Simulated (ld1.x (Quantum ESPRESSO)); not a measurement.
**What one change does to a pseudopotential (polonium, TM)**

- Element: polonium
- Generator: ld1.x (Quantum ESPRESSO) 7.5
- Type: norm-conserving Troullier–Martins (Kleinman–Bylander form)
- Functional: BLYP
- Relativity: scalar-relativistic
- Frozen core: [Xe] 4f14
- Valence charge: 16
- Reference configuration: 5d10 6s2 6p4
- Partial waves: 6p (bound): rc 1.80 bohr; 5d (bound): rc 1.20 bohr; 6s (bound): rc 1.85 bohr
- Local potential: the s channel
- Core correction: Bessel-smoothed model core inside 0.75 bohr

Change: core correction Bessel-smoothed model core inside 1.44 bohr.

Cutoffs: the cutoffs (Ry, on a coarse ladder) from which the occupation-weighted sum of valence levels, in a spherical-Bessel basis at the reference potential, stays within 10 and 1 mRy of its value at 400 Ry; they do not see the model core or the augmentation charge, which bear on the density cutoff. Errors are all-electron minus pseudo energies relative to the spin-unpolarised reference configuration.

Q: How do hardness, ghosts and transferability respond?

A: The potential gets neither clearly harder nor softer (100 Ry and 120 Ry → 100 Ry and 120 Ry); the errors of the 7 common tests hardly move; neither file shows a bound ghost. A wider model core is smoother and lowers the density cutoff, which this test does not measure.

| quantity | base | changed |
| --- | --- | --- |
| cutoff, loose | 100 Ry | 100 Ry |
| cutoff, tight | 120 Ry | 120 Ry |
| bound ghosts | none | none |
| error for 5d10 6s2 6p3, meV [ΔE 9.08 eV] | -2.4 | -2.4 |
| error for 5d10 6s2 6p2, meV [ΔE 25.99 eV] | -4.9 | -4.8 |
| error for 5d10 6s2 6p1, meV [ΔE 51.49 eV] | -13 | -13 |
| error for 5d9 6s2 6p4, meV [ΔE 39.49 eV] | -157 | -152 |
| error for 5d9 6s2 6p5, meV [ΔE 29.28 eV] | -192 | -187 |
| error for 5d10 6s2 6p0, meV [ΔE 86.18 eV] | -41 | -41 |
| error for 5d10 6s2 6p4.3, meV [ΔE -1.34 eV] | +0.8 | +0.8 |
| s: phases at 1.99 bohr within 0.05 rad from the reference energy up to (Ry; the scan ends near 5) | 4.6 | 4.6 |
| p: phases at 1.99 bohr within 0.05 rad from the reference energy up to (Ry; the scan ends near 5) | 3.2 | 3.2 |
| d: phases at 1.99 bohr within 0.05 rad from the reference energy up to (Ry; the scan ends near 5) | 1.0 | 1.0 |

Of two timed runs behind this, the shorter took 2.7 s of wall time and the longer 3.9 s, on one thread (processor not recorded).
